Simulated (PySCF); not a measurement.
**Electron correlation in Rn+ (radon, charge +1)**

[Xe] 4f14 5d10 6s2 6p5, 2P determinant. All numbers are calculated (PySCF 2.14, a scalar-relativistic core potential, in aug-cc-pVQZ-PP with one added diffuse shell each of s, p, d, f, g type with ECP60MDF (8s8p6d4f3g, 117 functions)). Frozen: 5s2 5p6 5d10; 7 electrons correlated.

MP2 pair energies summed by pair of shells (mhartree):

```tsv
pair	energy	share (%)
6p-6p	-73.07	61.6
6s-6p	-39.05	32.9
6s-6s	-6.46	5.4
```

Total MP2 correlation energy: -118.58 mhartree.

Same-spin part -24.70 and opposite-spin part -93.88 mhartree; SCS-MP2 scales them by 1/3 and 6/5 to -120.89 mhartree.
